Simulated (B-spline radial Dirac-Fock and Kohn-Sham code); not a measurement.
## Subshell cross sections of Lr, photon energy 286 eV

System: neutral lawrencium in the configuration [Rn] 5f14 7s2 7p1.

Model: a relativistic central-field model (Hartree-Slater potential of the initial state, Latter tail, multipole expansion of the photon field, Dirac-Fock thresholds). Program: a radial atomic solver. The asymmetry parameter β is from the dipole term alone. Kinetic energies are from the vacuum level. Open shells are spread statistically over j, without multiplet splitting.

| subshell | electrons | binding (eV) | kinetic (eV) | σ (kb) | β |
| --- | --- | --- | --- | --- | --- |
| O4 (5d3/2) | 4 | 187.1 | 98.91 | 211 | 1.36 |
| O5 (5d5/2) | 6 | 169.8 | 116.2 | 230 | 0.78 |
| O6 (5f5/2) | 6 | 19.71 | 266.3 | 43.2 | -0.18 |
| O7 (5f7/2) | 8 | 17.15 | 268.9 | 62.6 | -0.72 |
| P1 (6s) | 2 | 82.62 | 203.4 | 26.0 | -0.28 |
| P2 (6p1/2) | 2 | 52.44 | 233.6 | 36.9 | 0.78 |
| P3 (6p3/2) | 4 | 32.97 | 253.0 | 58.6 | -0.30 |
| Q1 (7s) | 2 | 7.99 | 278.0 | 2.97 | 0.05 |
| Q2 (7p1/2) | 0.33 | 4.39 | 281.6 | 0.334 | 0.56 |
| Q3 (7p3/2) | 0.67 | 3.42 | 282.6 | 0.445 | -0.23 |

Branching ratios of the spin-orbit partners (statistical value in brackets): 5d 1.09 (1.50), 5f 1.45 (1.33), 6p 1.59 (2.00), 7p 1.33 (2.00).

Run: 6.3 s of CPU time on 1 thread of AMD EPYC 9R45 96-Core Processor (shared host), peak memory 0.52 GiB.

Values without a named source are computed, but for edge energies of neutral atoms, which are taken from tables.
